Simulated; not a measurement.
Results of a calculation; reference values are marked as such.
Neutral flerovium inside a hard spherical wall (all orbitals vanish at R), configuration held at [Rn] 5f14 6d10 7s2 7p2 and not refilled when levels cross. Code: a radial shooting solver on a logarithmic mesh with Libxc functionals. Model: scalar-relativistic Kohn-Sham, LDA (Slater exchange, VWN5 correlation), spin-polarised, spherical densities, point nucleus; open shells are filled with parallel spins first (spin-orbit coupling, left out, can overturn this in heavy ions). Eigenvalues in eV for spin up, with the zero of energy where the potential of the charges vanishes at infinity; a dash marks a level that is unbound or too diffuse for the functional's potential to be trusted. A positive occupied level is held by the wall or, in an anion where self-interaction has pushed it up, behind a barrier. The pressure on the wall is -dE/dV.

R (bohr)	E (hartree)	kinetic (hartree)	e(6p)	e(6d)	e(7s)	e(7p)	e(7d, empty)	e(6f, empty)	pressure (GPa)
free	-49411.5641	68150.374	-77.585	-17.252	-16.227	-3.772	-	-	0
15	-49411.5641	68150.376	-77.584	-17.251	-16.226	-3.771	0.788	2.195	< 0.0001
10	-49411.5630	68150.384	-77.500	-17.169	-16.151	-3.701	1.716	4.265	0.0252
8	-49411.5561	68150.428	-77.190	-16.869	-15.881	-3.413	3.106	6.369	0.291
6	-49411.5036	68150.697	-76.036	-15.775	-14.918	-2.045	7.318	10.860	4.13
5	-49411.3814	68151.303	-74.482	-14.343	-13.620	0.235	12.882	15.273	20.1
4	-49410.9008	68153.705	-70.562	-10.790	-10.021	6.759	26.168	23.677	138
2	-49384.8166	68260.737	-10.064	58.570	95.505	165.01	242.01	133.18	38100
1.5	-49307.7496	68540.218	92.194	192.37	328.01	461.84	585.08	310.94	327000

Run times: 9 timed runs behind this needed 0.4 to 0.49 s of wall time each (median 0.44 s), on one thread (processor not recorded).
